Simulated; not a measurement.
A set of 12 reactions (redistribution), with CCSD(T)/CBS values in kJ/mol:

```csv
reaction,ΔE
`[CH3][Sn]([SH])([Cl])[Cl]` + `[OH][GaH][CH2][SiH3]` → `[CH3][Sn]([OH])([Cl])[Cl]` + `[SiH3][CH2][GaH][SH]`,-0.5
`C[O][GeH]([Cl])[O]C` + `[NH2][Cd][OH]` → `C[O][GeH]([OH])[Cl]` + `C[O][Cd][NH2]`,13.6
`FC[BH][SnH3]` + `COBO` → `OB[O][SnH3]` + `CBCF`,-138.5
`[SiH3][SiH2][GeH2][SiH2][GeH3]` + `[AlH2][SiH2][SiH2][SiH3]` → `[SiH3][SiH2][SiH2][GeH2][SiH2][GeH3]` + `[AlH2][SiH2][SiH3]`,8.0
`ClBCCl` + `C[O][AlH][SiH2]S` → `S[SiH2]BCCl` + `C[O][AlH][Cl]`,-69.5
`N[CH2][GeH2][SiH3]` + `O[SiH](O)Br` → `[OH][GeH2][SiH3]` + `NC[SiH](O)Br`,82.6
`[OH][In]([OH])[O][SiH3]` + `[OH][In]([SH])[Cl]` → `[OH][In]([OH])[SH]` + `[OH][In]([Cl])[O][SiH3]`,3.3
`C[NH][In]([CH3])[F]` + `OBS[SiH3]` → `C[NH][InH][CH3]` + `OB(F)S[SiH3]`,-62.2
`FC[SiH2][ZnH]` + `[OH][Al]([F])[SiH3]` → `FC[SiH2][SiH3]` + `[OH][Al]([F])[ZnH]`,-6.0
`C[O][SnH]([CH3])[OH]` + `O[SiH2]N[SiH2][AlH2]` → `[CH3][SnH]([OH])[AlH2]` + `CO[SiH2]N[SiH2]O`,-122.5
`[OH][SnH]([OH])[Br]` + `[Br][Mg][Br]` → `[OH][SnH]([Br])[Br]` + `[OH][Mg][Br]`,7.9
`[CH3][In]([NH2])[Br]` + `O[Si](F)(Cl)Br` → `[CH3][In]([Cl])[Br]` + `N[Si](O)(F)Br`,-81.7
```

Program: an electronic-structure code. Geometries: PBE0-D4/def2-TZVP. ΔE: electronic, gas phase. CCSD(T)/CBS is the MP2 limit (def2-TZVPP, def2-QZVPP) plus CCSD(T) − MP2 in def2-TZVPP, frozen cores. DFT in def2-TZVPP. B3LYP here is the variant with VWN-RPA as its local correlation; programs differ in this. def2 core potentials past Kr. For Br, Cd, Ga, Ge, In, Mg, Sn outer-core shells are correlated without core-valence functions, which leaves a few kJ/mol of doubt a bond. Scalar relativity is left out up to krypton. Each species was taken in one conformer, which may not be the lowest. Close contacts that the SMILES don't draw, and that count in the energies: H···Al 2.01 Å in `[AlH2][SiH2][SiH2][SiH3]`; Cl···B 2.14 Å in `S[SiH2]BCCl`.

Give the mean, mean absolute and largest difference (level minus CCSD(T)/CBS, kJ/mol) for: r2SCAN-D4, PBE0-D4, ωB97X-V, B2PLYP, PBE, B3LYP, HF/def2-TZVPP, MP2/def2-TZVPP, SCS-MP2/def2-TZVPP, CCSD/def2-TZVPP, CCSD(T)/def2-TZVPP, SCS-MP2/def2-QZVPP, HF/CBS(def2), MP2/CBS(def2). (An estimate is asked.)

Computed: 
```csv
level,mean,mean absolute,largest
r2SCAN-D4,-0.8,3.2,-6.1
PBE0-D4,0.3,4.4,10.7
ωB97X-V,-0.3,3.1,-6.7
B2PLYP,-0.8,2.7,5.8
PBE,3.0,6.3,13.6
B3LYP,-0.4,4.3,12.0
HF/def2-TZVPP,-5.1,9.2,-27.3
MP2/def2-TZVPP,-1.1,2.8,-7.6
SCS-MP2/def2-TZVPP,-1.1,2.3,-6.1
CCSD/def2-TZVPP,-1.0,3.8,-13.3
CCSD(T)/def2-TZVPP,-0.3,2.8,-10.8
SCS-MP2/def2-QZVPP,-1.1,1.7,-4.7
HF/CBS(def2),-5.2,8.7,-27.0
MP2/CBS(def2),-0.9,3.7,-8.0
```

The largest T1 diagnostic in the set is 0.016, for `[OH][In]([OH])[O][SiH3]` (customary mark 0.02).

CCSD(T)/CBS is a level of theory with its own doubt, and the functionals carry their triple-zeta basis error, so these figures describe this set and don't rank the functionals.

Wall times of runs on species here (3 to 20 atoms): PBE0-D4/def2-TZVPP single point (48 runs), 1.3 to 47 s each on 2 to 6 threads, plus one NVIDIA H100 GPU for 5 of the runs; r2SCAN-D4/def2-TZVPP single point (48 runs), 2.4 to 29 s each on 2 to 6 threads, plus one NVIDIA H100 GPU for 5 of the runs; CCSD(T)/def2-QZVPP single point (2 runs), 6.5 to 14 s each on one NVIDIA H100 GPU, with 2 threads; MP2/def2-QZVPP single point (44 runs), 4.2 to 36 s each on 2 to 6 threads, plus one NVIDIA H100 GPU for 8 of the runs; CCSD(T)/def2-TZVPP single point (46 runs), 3.6 s to 7.1 min each on 2 to 6 threads, plus one NVIDIA H100 GPU for 10 of the runs; PBE0-D4/def2-TZVP vibrational analysis (31 runs), 9.5 s to 4.5 min each on 2 to 4 threads, plus one NVIDIA H100 GPU for 2 of the runs. They ran on various AMD EPYC, Arm Neoverse and Intel Xeon processors (where recorded). Some hosts and some GPUs were shared with other jobs. The program was a development build.
